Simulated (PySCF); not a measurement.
PySCF input for AlH2, SMILES [AlH2-] (connectivity only; charge and spin as stated), charge -1, multiplicity 1, M06-2X/def2-TZVPD. Geometry: B3LYP-D3(BJ)/def2-TZVPD.

```python
import numpy as np
from pyscf import gto, scf, dft, lo
from pyscf.data import radii
from pyscf.prop.polarizability import rks as pol

mol = gto.M(
    atom='''
    Al    0.00000000   -0.00000000   -0.15502583
    H    -0.00000000    1.23517895    1.00766787
    H    -0.00000000   -1.23517894    1.00766788
    ''',
    basis='def2-TZVPD',
    charge=-1,
    spin=0,
    symmetry=True,
    max_memory=1600,
    verbose=4,
)
mf = dft.RKS(mol, xc='m06-2x').density_fit(auxbasis='def2-universal-jkfit')
mf.grids.level = 4
mf.conv_tol = 1e-10
mf.max_cycle = 100
mf.kernel()
mf.analyze()

# [left out here: the lines that compute and print the populations, bond orders and multipoles]
```

It prints:

```
PySCF version 2.14.0

[INPUT] verbose = 4
[INPUT] num. atoms = 3
[INPUT] num. electrons = 16
[INPUT] charge = -1
[INPUT] spin (= nelec alpha-beta = 2S) = 0
[INPUT] symmetry True subgroup None
[INPUT] Mole.unit = angstrom
[INPUT] Symbol           X                Y                Z      unit          X                Y                Z       unit  Magmom
[INPUT]  1 Al     0.000000000000   0.000000000000  -0.155025830000 AA    0.000000000000   0.000000000000  -0.292956360933 Bohr   0.0
[INPUT]  2 H      0.000000000000   1.235178950000   1.007667870000 AA    0.000000000000   2.334149930328   1.904216298824 Bohr   0.0
[INPUT]  3 H      0.000000000000  -1.235178940000   1.007667880000 AA    0.000000000000  -2.334149911431   1.904216317721 Bohr   0.0

nuclear repulsion = 8.3250356891984
point group symmetry = C2v
symmetry origin: [ 0.00000000e+00  1.25981744e-09 -5.03926968e-09]
symmetry axis x: [-1. -0. -0.]
symmetry axis y: [ 0.00000000e+00  1.00000000e+00 -3.21290801e-09]
symmetry axis z: [0.00000000e+00 3.21290801e-09 1.00000000e+00]
num. orbitals of irrep A1 = 26
num. orbitals of irrep A2 = 6
num. orbitals of irrep B1 = 12
num. orbitals of irrep B2 = 17
number of shells = 25
number of NR pGTOs = 91
number of NR cGTOs = 61
basis = def2-TZVPD
ecp = {}


[settings echo left out]
init E= -243.30126089364
HOMO (A1) = -0.160282490570779  LUMO (B1) = -0.0594026477733287  gap/eV = 2.74508
cycle= 1 E= -243.546021259453  delta_E= -0.245  |g|= 0.169  |ddm|= 1.04
HOMO (A1) = 0.0273991346354094  LUMO (A1) = 0.166905300137609  gap/eV = 3.79616
cycle= 2 E= -243.567600974683  delta_E= -0.0216  |g|= 0.0587  |ddm|= 1.49
HOMO (A1) = -0.00290487416401497  LUMO (B1) = 0.155102694326113  gap/eV = 4.29960
cycle= 3 E= -243.569170227283  delta_E= -0.00157  |g|= 0.0101  |ddm|= 0.142
HOMO (A1) = -0.0049553272506131  LUMO (B1) = 0.154081910430172  gap/eV = 4.32762
cycle= 4 E= -243.569210033266  delta_E= -3.98e-05  |g|= 0.00299  |ddm|= 0.0682
HOMO (A1) = -0.00564194583908062  LUMO (B1) = 0.153392985518371  gap/eV = 4.32756
cycle= 5 E= -243.569215770603  delta_E= -5.74e-06  |g|= 0.000648  |ddm|= 0.0292
HOMO (A1) = -0.00561229392880591  LUMO (B1) = 0.15330287530669  gap/eV = 4.32430
cycle= 6 E= -243.569216617432  delta_E= -8.47e-07  |g|= 0.000174  |ddm|= 0.0129
HOMO (A1) = -0.00565219257503813  LUMO (B1) = 0.153263700506341  gap/eV = 4.32432
cycle= 7 E= -243.569216677797  delta_E= -6.04e-08  |g|= 3.11e-05  |ddm|= 0.00291
HOMO (A1) = -0.0056508008421865  LUMO (B1) = 0.153262495874838  gap/eV = 4.32425
cycle= 8 E= -243.569216680478  delta_E= -2.68e-09  |g|= 8.65e-06  |ddm|= 0.000538
HOMO (A1) = -0.00565408896314779  LUMO (B1) = 0.153259352184908  gap/eV = 4.32425
cycle= 9 E= -243.569216680561  delta_E= -8.29e-11  |g|= 1.36e-06  |ddm|= 8.08e-05
HOMO (A1) = -0.00565365014848318  LUMO (B1) = 0.153259730226514  gap/eV = 4.32425
Extra cycle  E= -243.569216680563  delta_E= -2.73e-12  |g|= 5.91e-07  |ddm|= 1.97e-05
converged SCF energy = -243.569216680563
**** SCF Summaries ****
Total Energy =                        -243.569216680563414
Nuclear Repulsion Energy =               8.325035689198405
One-electron Energy =                 -358.224321679467039
Two-electron Energy =                  106.330069309705223
Two-electron Coulomb Energy =          125.790933171579766
DFT Exchange-Correlation Energy =      -19.460863861874547
HOMO-LUMO gap [eV] =                     4.324253337127133
Wave-function symmetry = A1
occupancy for each irrep:     A1   A2   B1   B2
                               5    0    1    2
**** MO energy ****
MO #1 (A1 #1), energy= -56.6112711084248 occ= 2
MO #2 (A1 #2), energy= -4.14115465777958 occ= 2
MO #3 (B1 #1), energy= -2.64504660793183 occ= 2
MO #4 (B2 #1), energy= -2.64165570244018 occ= 2
MO #5 (A1 #3), energy= -2.64092796420076 occ= 2
MO #6 (A1 #4), energy= -0.228602440148657 occ= 2
MO #7 (B2 #2), energy= -0.10822131573621 occ= 2
MO #8 (A1 #5), energy= -0.00565365014848318 occ= 2
MO #9 (B1 #2), energy= 0.153259730226514 occ= 0
MO #10 (A1 #6), energy= 0.163277699506478 occ= 0
MO #11 (B2 #3), energy= 0.207450210496805 occ= 0
MO #12 (A1 #7), energy= 0.21710997577564 occ= 0
MO #13 (B1 #3), energy= 0.220588934322195 occ= 0
MO #14 (A2 #1), energy= 0.223097336248709 occ= 0
MO #15 (A1 #8), energy= 0.22378401257536 occ= 0
MO #16 (B2 #4), energy= 0.261655252989609 occ= 0
MO #17 (A1 #9), energy= 0.282488500545462 occ= 0
MO #18 (B2 #5), energy= 0.33600049393546 occ= 0
MO #19 (A1 #10), energy= 0.344434296137347 occ= 0
MO #20 (B1 #4), energy= 0.393064933303885 occ= 0
MO #21 (A1 #11), energy= 0.397083167875014 occ= 0
MO #22 (A2 #2), energy= 0.407950333731452 occ= 0
MO #23 (B1 #5), energy= 0.444456916726626 occ= 0
MO #24 (A1 #12), energy= 0.451703145635403 occ= 0
MO #25 (B2 #6), energy= 0.456947440865878 occ= 0
MO #26 (A2 #3), energy= 0.485421272907076 occ= 0
MO #27 (A1 #13), energy= 0.493171339667715 occ= 0
MO #28 (B2 #7), energy= 0.499100376746266 occ= 0
MO #29 (B1 #6), energy= 0.502517270137502 occ= 0
MO #30 (A1 #14), energy= 0.537663625691335 occ= 0
MO #31 (A1 #15), energy= 0.661360686045139 occ= 0
MO #32 (B2 #8), energy= 0.675877836179102 occ= 0
MO #33 (B2 #9), energy= 0.739540882436481 occ= 0
MO #34 (A1 #16), energy= 0.739884537928887 occ= 0
MO #35 (B1 #7), energy= 0.968117796683328 occ= 0
MO #36 (A1 #17), energy= 0.993914966358108 occ= 0
MO #37 (B1 #8), energy= 1.0014220157882 occ= 0
MO #38 (A2 #4), energy= 1.00974581266409 occ= 0
MO #39 (B2 #10), energy= 1.02519891268401 occ= 0
MO #40 (A1 #18), energy= 1.04566057486582 occ= 0
MO #41 (B2 #11), energy= 1.06603918808646 occ= 0
MO #42 (B1 #9), energy= 1.07055677522184 occ= 0
MO #43 (A2 #5), energy= 1.07545017204041 occ= 0
MO #44 (A1 #19), energy= 1.08793035309044 occ= 0
MO #45 (A1 #20), energy= 1.16457365989812 occ= 0
MO #46 (B2 #12), energy= 1.1996519888932 occ= 0
MO #47 (B1 #10), energy= 1.93704982126508 occ= 0
MO #48 (B2 #13), energy= 1.94729462880277 occ= 0
MO #49 (A2 #6), energy= 2.02236253497035 occ= 0
MO #50 (A1 #21), energy= 2.06146820618569 occ= 0
MO #51 (B1 #11), energy= 2.14046985611598 occ= 0
MO #52 (A1 #22), energy= 2.18279146906295 occ= 0
MO #53 (B2 #14), energy= 2.20793055897828 occ= 0
MO #54 (A1 #23), energy= 2.4298401983308 occ= 0
MO #55 (B2 #15), energy= 2.58865643996398 occ= 0
MO #56 (B2 #16), energy= 2.89104070542996 occ= 0
MO #57 (A1 #24), energy= 2.89886461749022 occ= 0
MO #58 (A1 #25), energy= 7.20116939112535 occ= 0
MO #59 (B1 #12), energy= 9.4750929728259 occ= 0
MO #60 (A1 #26), energy= 9.65998002658505 occ= 0
MO #61 (B2 #17), energy= 9.71146857638828 occ= 0
 ** Mulliken pop on meta-lowdin orthogonal AOs  **
 ** Mulliken pop  **
pop of  0 Al 1s           1.99999
pop of  0 Al 2s           1.99971
pop of  0 Al 3s           1.59205
pop of  0 Al 4s           0.01828
pop of  0 Al 5s           0.00302
pop of  0 Al 6s           0.00781
pop of  0 Al 2px          1.99978
pop of  0 Al 2py          1.99989
pop of  0 Al 2pz          1.99990
pop of  0 Al 3px          0.00007
pop of  0 Al 3py          0.68173
pop of  0 Al 3pz          1.19679
pop of  0 Al 4px          0.00006
pop of  0 Al 4py          0.00041
pop of  0 Al 4pz          0.01704
pop of  0 Al 5px          0.00000
pop of  0 Al 5py          0.00014
pop of  0 Al 5pz          0.00802
pop of  0 Al 6px          0.00008
pop of  0 Al 6py          0.00041
pop of  0 Al 6pz          0.00087
pop of  0 Al 3dxy         0.00000
pop of  0 Al 3dyz         0.01314
pop of  0 Al 3dz^2        0.00499
pop of  0 Al 3dxz         0.00000
pop of  0 Al 3dx2-y2      0.01021
pop of  0 Al 4dxy         0.00000
pop of  0 Al 4dyz         0.00044
pop of  0 Al 4dz^2        0.00002
pop of  0 Al 4dxz         0.00000
pop of  0 Al 4dx2-y2      0.00002
pop of  0 Al 5dxy         0.00000
pop of  0 Al 5dyz         0.00015
pop of  0 Al 5dz^2        0.00033
pop of  0 Al 5dxz         0.00000
pop of  0 Al 5dx2-y2      0.00187
pop of  0 Al 4f-3         0.00015
pop of  0 Al 4f-2         0.00000
pop of  0 Al 4f-1         0.00048
pop of  0 Al 4f+0         0.00008
pop of  0 Al 4f+1         0.00000
pop of  0 Al 4f+2         0.00008
pop of  0 Al 4f+3         0.00000
pop of  1 H 1s            1.21257
pop of  1 H 2s            0.00153
pop of  1 H 3s            0.00135
pop of  1 H 2px           0.00000
pop of  1 H 2py           0.00030
pop of  1 H 2pz           0.00076
pop of  1 H 3px           0.00000
pop of  1 H 3py           0.00200
pop of  1 H 3pz           0.00249
pop of  2 H 1s            1.21257
pop of  2 H 2s            0.00153
pop of  2 H 3s            0.00135
pop of  2 H 2px           0.00000
pop of  2 H 2py           0.00030
pop of  2 H 2pz           0.00076
pop of  2 H 3px           0.00000
pop of  2 H 3py           0.00200
pop of  2 H 3pz           0.00249
 [note: PySCF takes these on meta-Lowdin orbitals]
 ** Mulliken atomic charges  **
charge of    0Al =     -0.55802
charge of    1H =     -0.22099
charge of    2H =     -0.22099

WARN: System has nonzero charge -1; the dipole moment is origin-dependent.
Location of origin: [0. 0. 0.]

Dipole moment(X, Y, Z, Debye):  0.00000, -0.00000,  0.32656
Mulliken charges [-0.688 -0.156 -0.156] spin [0. 0. 0.]
lowdin charges [-0.2896 -0.3552 -0.3552] spin [0. 0. 0.]
meta_lowdin charges [-0.558 -0.221 -0.221] spin [0. 0. 0.]
IAO charges [-0.4756 -0.2622 -0.2622] spin [0. 0. 0.]
bond order Al1-H2: Mayer 1.134, Wiberg (Lowdin) 1.278
bond order Al1-H3: Mayer 1.134, Wiberg (Lowdin) 1.278
bond order H2-H3: Mayer -0.031, Wiberg (Lowdin) 0.214
dipole / D [ 0.     -0.      0.3266] traceless quadrupole (Buckingham) / D A [[ 9.3666  0.      0.    ]
 [ 0.     -1.6785  0.    ]
 [ 0.      0.     -7.6881]]
ESP charges [-0.7241 -0.1379 -0.1379]
Isotropic polarizability 95.41157154
Polarizability anisotropy 25.8367902618
```

The run converged.
